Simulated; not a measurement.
All-electron atom: No IV in [Rn] 5f13.

All-electron calculation, scalar-relativistic Kohn-Sham, PBE, spin-unpolarised, spherical densities, finite nucleus; Fermi nuclear charge, rms radius 5.9 fm (estimated from 0.836 A^(1/3) + 0.57 fm). Program: a radial shooting solver on a logarithmic mesh with Libxc functionals.

Energy parts (eV):
total: -994300.55
kinetic: 1228720.13
electron-nucleus: -2569223.65
Hartree: 361728.53
exchange-correlation: -15525.56

Orbitals (lengths in bohr, moments of r in powers of bohr; r(max) is where P^2 peaks):
\begin{tabular}{lrrrrrr}
orbital & occ. & eigenvalue (eV) & <r> & <1/r> & r(max) & <r^2> \\ \hline
1s & 2 & -149969.8 & 0.01161 & 149.8 & 0.006633 & 0.0001927 \\
2s & 2 & -29244.56 & 0.04870 & 35.39 & 0.04084 & 0.002838 \\
2p & 6 & -23288.11 & 0.04691 & 27.63 & 0.03612 & 0.002706 \\
3s & 2 & -7639.320 & 0.1261 & 12.89 & 0.1166 & 0.01824 \\
3p & 6 & -6023.388 & 0.1329 & 10.75 & 0.1221 & 0.02052 \\
3d & 10 & -4839.745 & 0.1216 & 9.832 & 0.1004 & 0.01727 \\
4s & 2 & -2078.288 & 0.2703 & 5.651 & 0.2585 & 0.08242 \\
4p & 6 & -1552.813 & 0.2959 & 4.814 & 0.2815 & 0.09938 \\
4d & 10 & -1101.652 & 0.3056 & 4.337 & 0.2839 & 0.1073 \\
4f & 14 & -651.3219 & 0.2945 & 3.997 & 0.2421 & 0.1005 \\
5s & 2 & -504.0383 & 0.5455 & 2.628 & 0.5236 & 0.3326 \\
5p & 6 & -334.4717 & 0.6208 & 2.218 & 0.5883 & 0.4326 \\
5d & 10 & -178.4333 & 0.7147 & 1.868 & 0.6540 & 0.5799 \\
6s & 2 & -94.0524 & 1.193 & 1.116 & 1.092 & 1.589 \\
6p & 6 & -54.6339 & 1.505 & 0.8574 & 1.333 & 2.545 \\
5f & 13 & -36.7057 & 1.006 & 1.319 & 0.7802 & 1.224 \\
\end{tabular}

The highest occupied level is 5f at -36.706 eV. For comparison, the ionisation energy in NIST's Atomic Spectra Database is 41.5 eV (semi-empirical). In exact Kohn-Sham theory the highest level is minus the ionisation energy, but local and semilocal functionals leave it too shallow, through self-interaction and a potential that decays too fast; potentials with the right tail come closer. Summed over all electrons, <r^2> = 47.02 bohr^2, which gives a Langevin (diamagnetic) susceptibility term of -37.2 x 10^-6 cm^3/mol. The density falls to 0.001 e/bohr^3 at r = 3.24 bohr.

Beside tabulated values, note that spin-unpolarised runs miss the spin-polarisation part of the exchange energy of open shells, and scalar-relativistic runs lack spin-orbit coupling.

The calculation behind this took 0.24 s on one thread (processor not recorded).
